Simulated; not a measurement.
Reactions of C₂H₉ClSSi₂ (`C[SiH](C)S[SiH2]Cl`).

Computed with an electronic-structure code on PBE0-D4/def2-TZVP structures; ΔE is electronic, products minus reactants. CCSD(T)/CBS adds triple-zeta CCSD(T) − MP2 to the extrapolated MP2 energy (def2 sets, frozen cores). This one scheme is used for every species. DFT in def2-TZVPP. B3LYP here is the variant with VWN-RPA as its local correlation; programs differ in this. Each species was taken in one conformer, which may not be the lowest.

```json
{"reaction": "`C[SiH](C)S[SiH2]Cl` + `C=CN[SiH2]Cl` → `C=CN(C)[SiH2]Cl` + `C[SiH2]S[SiH2]Cl`", "CCSD(T)/CBS(def2) (kJ/mol)": "75"}
{"reaction": "`C[SiH](C)S[SiH2]Cl` + silanol → `C[SiH](C)O[SiH3]` + `S[SiH2]Cl`", "CCSD(T)/CBS(def2) (kJ/mol)": "-42"}
{"reaction": "`C[SiH](C)S[SiH2]Cl` + methacrylic acid → methyl methacrylate + `C[SiH2]S[SiH2]Cl`", "CCSD(T)/CBS(def2) (kJ/mol)": "?"}
{"reaction": "`C[SiH](C)S[SiH2]Cl` + H₂ → `C[SiH2]C` + `S[SiH2]Cl`", "CCSD(T)/CBS(def2) (kJ/mol)": "60"}
{"reaction": "`C[SiH](C)S[SiH2]Cl` + `N[SiH2][SiH2]N` → `CN[SiH2][SiH2]N` + `C[SiH2]S[SiH2]Cl`", "CCSD(T)/CBS(def2) (kJ/mol)": "?"}
{"reaction": "`C[SiH](C)S[SiH2]Cl` + `C[SiH2]O` → `CO[SiH2]C` + `C[SiH2]S[SiH2]Cl`", "CCSD(T)/CBS(def2) (kJ/mol)": "110"}
{"reaction": "`C[SiH](C)S[SiH2]Cl` + `BO` → `BO[SiH](C)C` + `S[SiH2]Cl`", "CCSD(T)/CBS(def2) (kJ/mol)": "-18"}
{"reaction": "`C[SiH](C)S[SiH2]Cl` + `BN[SiH2]C` → `BN([SiH2]C)[SiH](C)C` + `S[SiH2]Cl`", "CCSD(T)/CBS(def2) (kJ/mol)": "22"}
```

(1) Fill in the missing values. (Best estimate.)

Largest T1 diagnostic: 0.014, for `C=C(C)C(=O)O`.

## Answers

(1) The program gave: `C[SiH](C)S[SiH2]Cl` + methacrylic acid → methyl methacrylate + `C[SiH2]S[SiH2]Cl`: +95.6 kJ/mol; `C[SiH](C)S[SiH2]Cl` + `N[SiH2][SiH2]N` → `CN[SiH2][SiH2]N` + `C[SiH2]S[SiH2]Cl`: +95.3 kJ/mol.

Wall times of runs on species here (2 to 21 atoms): PBE0-D4/def2-TZVPP single point (19 runs), 0.05 to 12 s each on 2 to 4 threads, plus one NVIDIA H100 GPU for 5 of the runs; PBE0-D4/def2-TZVP vibrational analysis (12 runs), 0.15 s to 3.8 min each on 2 to 4 threads, plus one NVIDIA H100 GPU for one of the runs. They ran on various AMD EPYC, Arm Neoverse and Intel Xeon processors (where recorded). Some hosts and some GPUs were shared, so the times are rough. The program was a development build.
